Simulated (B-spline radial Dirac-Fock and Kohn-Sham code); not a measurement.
## Scattering functions of V⁺

System: vanadium as V⁺, [Ar] 3d3 4s1 (an excited configuration).

Calculated with a radial B-spline solver, using relativistic Hartree-Fock (Dirac-Fock) wave functions, averaged over the configuration. f₀ is the Fourier transform of the spherical electron density, S the Waller-Hartree incoherent function, and s = sin θ/λ.

```csv
s (Å⁻¹),f₀,S
0,22.000,0.000
0.05,21.500,0.699
0.1,20.244,2.109
0.15,18.674,3.519
0.2,17.064,4.882
0.25,15.508,6.196
0.3,14.046,7.411
0.35,12.709,8.510
0.4,11.526,9.500
0.45,10.508,10.393
0.5,9.652,11.195
0.6,8.368,12.540
0.7,7.504,13.586
0.8,6.892,14.416
0.9,6.407,15.105
1,5.972,15.708
1.1,5.554,16.253
1.2,5.139,16.753
1.4,4.332,17.628
1.6,3.602,18.344
1.8,2.990,18.913
2,2.506,19.358
2.5,1.756,20.101
3,1.404,20.556
3.5,1.217,20.882
4,1.087,21.138
5,0.869,21.502
6,0.676,21.721
```

f₀ starts at the number of electrons, 22, and has fallen to half at s ≈ 0.43 Å⁻¹. The sum of ⟨r²⟩ over the electrons is 28.49 bohr².
